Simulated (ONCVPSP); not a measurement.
Building the ONCV potential for bismuth (Bi) (PBE, scalar-relativistic).

ONCVPSP 4.0.1 input, shortened (lines: element, Z, core and valence counts, functional; n l f; lmax; l rc ep ncon nbas qcut; lloc lpopt rc5 dvloc0; l nproj debl; icmod fcfact rcfact), PBE, scalar-relativistic:

```
  Bi 83.00   10    5        4      upf
    1    0    2.00
    2    0    2.00
    2    1    6.00
    3    0    2.00
    3    1    6.00
    3    2   10.00
    4    0    2.00
    4    1    6.00
    4    2   10.00
    4    3   14.00
    5    0    2.00
    5    1    6.00
    5    2   10.00
    6    0    1.00
    6    1    4.00
    2
    0    1.30    0.00    3    7    9.00
    1    1.40    0.00    4    9   11.00
    2    0.45    0.00    3    7   24.20
    4    5    0.35    4.00
    0    2    3.00
    1    2    1.70
    2    2    2.70
    1    0.45    0.00
```

(1) Is a potential produced?

Results:

(1) No. ONCVPSP 4.0.1 stopped with "oncvpsp: lschvkbb ERROR 3 2 100": the bound-state solver with the separable projectors failed. The 5d radius of 0.45 bohr lies inside the outermost node of the all-electron wave at 0.51 bohr.

Timing: the ONCVPSP run behind this lasted 2.8 s of wall time on one thread (processor not recorded).
